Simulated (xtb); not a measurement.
C2H5S (SMILES [CH2]CS), doublet, at a GFN2-xTB geometry.

Input for xtb:
```
$ xtb mol.xyz --gfn 1 --uhf 1 --json

# file mol.xyz
8

C      1.61539525     0.63943463    -0.03512315
C      0.21878868     0.89346518     0.00021965
S     -0.81137019    -0.79030408     0.02102048
H     -1.99136572    -0.17871072    -0.04841009
H     -0.12927624     1.36835515     0.91318129
H     -0.17336809     1.36397293    -0.89715921
H      2.16151512     0.45934979     0.87196639
H      2.10931445     0.43449933    -0.96648507
```

Q: What total energy does GFN1-xTB (xtb) give?

A: -10.5265 Eh

Q: What is the computed partial charges in atom order (GFN1-xTB)?

A: C1 -0.09, C2 0.02, S3 -0.19, H4 0.12, H5 0.03, H6 0.03, H7 0.04, H8 0.04
